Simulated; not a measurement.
A geometry optimisation was started from the structure below. C5H11Si (intended: SMILES [CH]=C[Si](C)(C)C), positions of Si3 and C6 exchanged.

```xyz
17

C      0.4578     2.4090    -1.3308
C      0.6346     1.7471    -0.2417
Si     1.4090    -1.2565    -0.3944
C     -0.3245    -0.1945     1.9966
C     -1.5659    -0.4103    -0.8750
C      0.0173    -0.0575     0.1239
H     -0.0381     2.2225    -2.2587
H      1.1884     2.1768     0.5851
H     -0.3239    -1.2319     2.3189
H     -1.2914     0.2282     2.2541
H      0.4264     0.3280     2.5809
H     -2.3702     0.2618    -0.5910
H     -1.3937    -0.2835    -1.9393
H     -1.9153    -1.4274    -0.7188
H      2.3589    -0.9821     0.0551
H      1.1852    -2.2765    -0.0931
H      1.5454    -1.2532    -1.4717
```
Charge 0, spin multiplicity 2.

Calculation: PBE0/def2-TZVP, unrestricted.

After 12 energy evaluations the energy has fallen by 274.9 kcal/mol and the structure has settled into the isomer that the exchange set up, the radical HC=CH–C(CH3)2–SiH3; no atom migrates. Against the start: Newly counted as bonds: C2–C6 (1.94 → 1.51 Å), C4–C6 (1.91 → 1.53 Å), C5–C6 (1.90 → 1.52 Å). The end point (C1): minimum.

Final geometry:
Bond lengths (Å): C1–C2 1.307, C1–H7 1.079, C2–C6 1.513, C2–H8 1.093, Si3–C6 1.903, Si3–H15 1.488, Si3–H16 1.491, Si3–H17 1.486, C4–C6 1.532, C4–H9 1.093, C4–H10 1.095, C4–H11 1.093, C5–C6 1.525, C5–H12 1.096, C5–H13 1.093, C5–H14 1.093; angles (°): C2–C1–H7 139.6, C1–C2–C6 127.2, C1–C2–H8 118.2, C6–C2–H8 114.6, C6–Si3–H15 110.1, C6–Si3–H16 109.5, C6–Si3–H17 110.3, H15–Si3–H16 108.6, H15–Si3–H17 109.2, H16–Si3–H17 109.0, C6–C4–H9 111.1, C6–C4–H10 110.3, C6–C4–H11 111.8, H9–C4–H10 107.9, H9–C4–H11 107.9, H10–C4–H11 107.7, C6–C5–H12 110.3, C6–C5–H13 112.0, C6–C5–H14 110.9, H12–C5–H13 107.8, H12–C5–H14 107.8, H13–C5–H14 107.9, C2–C6–Si3 106.3, C2–C6–C4 109.3, C2–C6–C5 112.4, Si3–C6–C4 109.1, Si3–C6–C5 109.2, C4–C6–C5 110.5.

Another start of this set ends 34.8 kcal/mol lower at this level (the intended structure, SMILES [CH]=C[Si](C)(C)C; Cs). At the end point <S²> = 0.76. Bonds are judged by distance (1.2 times the sum of covalent radii, 1.32 for bridging hydrogen, 1.5 where pieces are held stiffly; atoms across a flat four-ring of two O, N, S or halogen bridges, and doubly bridged s-block atoms, are not joined).
